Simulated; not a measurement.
The numbers below are computed, except where a source is named.
Og, configuration [Rn] 5f14 6d10 7p6 7d2 (a chosen configuration; the ground configuration is not known). Code: a radial shooting solver on a logarithmic mesh with Libxc functionals. Model: Dirac Kohn-Sham, XLYP, spin-unpolarised, spherical densities, finite nucleus; open shells fill j = l - 1/2 first; Fermi nuclear charge, rms radius 6.14 fm (estimated from 0.836 A^(1/3) + 0.57 fm). Some entries of the table are withheld. Estimate them.

orbital,occ.,eigenvalue (eV),<r> (bohr),<1/r> (bohr^-1)
1s1/2,2,-221591.3,0.008826,214.9
2s1/2,2,-46289.57,0.03612,58.90
2p1/2,2,-45408.35,0.02737,60.83
2p3/2,4,-30629.23,0.04195,30.64
3s1/2,2,-12578.12,0.09677,20.23
3p1/2,2,-12085.50,0.08866,20.58
3p3/2,4,-8478.313,0.1146,12.58
3d3/2,4,-7645.611,0.09740,12.48
3d5/2,6,-7075.801,0.1042,11.44
4s1/2,2,-3709.642,0.2079,8.508
4p1/2,2,-3453.952,0.2024,8.521
4p3/2,4,-2407.773,0.2492,5.821
4d3/2,4,-1997.515,0.2400,5.654
4d5/2,6,-1839.673,0.2518,5.281
4f5/2,6,-1303.781,0.2306,5.076
4f7/2,8,-1256.544,0.2361,4.938
5s1/2,2,-1032.576,0.4077,3.934
5p1/2,2,-912.7339,0.4111,(1)
5p3/2,4,-601.1728,0.4998,(2)
5d3/2,4,-423.4199,(3),2.623
5d5/2,6,-381.2697,(4),2.469
6s1/2,2,-228.9866,0.8057,1.802
6p1/2,2,-181.7911,0.8444,1.704
5f5/2,6,(5),0.6059,2.140
5f7/2,8,(6),0.6200,2.083
6p3/2,4,-107.1172,1.052,1.266
6d3/2,4,-49.2450,1.247,1.050
6d5/2,6,-42.0798,1.321,0.9822
7s1/2,0,-35.4106,1.754,(7)
7p1/2,2,-22.2166,1.978,(8)
7p3/2,4,-10.9071,2.631,(9)
7d3/2,2,-1.0929,5.058,0.2559
7d5/2,0,-0.8029,5.763,0.2255

Answer. 
(1) 5p1/2 <1/r> (bohr^-1): 3.861
(2) 5p3/2 <1/r> (bohr^-1): 2.818
(3) 5d3/2 <r> (bohr): 0.5220
(4) 5d5/2 <r> (bohr): 0.5467
(5) 5f5/2 eigenvalue (eV): -167.8976
(6) 5f7/2 eigenvalue (eV): -158.0961
(7) 7s1/2 <1/r> (bohr^-1): 0.7570
(8) 7p1/2 <1/r> (bohr^-1): 0.6646
(9) 7p3/2 <1/r> (bohr^-1): 0.4808

Run time: the calculation behind this needed 0.21 s of wall time on one thread (processor not recorded).
